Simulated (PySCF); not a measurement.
## Ionisation energy along the 14-electron series

Calculated with PySCF 2.14 and a two-component X2C-1e Hamiltonian (Gaussian nucleus, no Breit or QED terms), each ion in its own even-tempered basis scaled to its charge; GMP2 freezes 1s2 and drops the highest virtual spinors. Values in eV. NIST values: (m) measured, (s) semi-empirical, (t) theoretical.

```json
{"ion": "Md⁸⁷⁺", "configuration": "[Ne] 3s2 3p2", "GHF (spin-free)": "13334.8", "GMP2 (spin-free)": "13335.8", "GHF (screened spin-orbit)": "14585.4", "GMP2 (screened spin-orbit)": "14587.2", "NIST": "14560 ± 250 (t)"}
{"ion": "Lr⁸⁹⁺", "configuration": "[Ne] 3s2 3p2", "GHF (spin-free)": "13973.4", "GMP2 (spin-free)": "13974.5", "GHF (screened spin-orbit)": "15370.4", "GMP2 (screened spin-orbit)": "15372.3", "NIST": "15300 ± 300 (t)"}
```

(1) Fill in the row of No⁸⁸⁺.

Results:

(1) configuration: [Ne] 3s2 3p2; GHF (spin-free): 13651.8; GMP2 (spin-free): 13652.9; GHF (screened spin-orbit): 14973.8; GMP2 (screened spin-orbit): 14975.6; NIST: 15000 ± 300 (t).
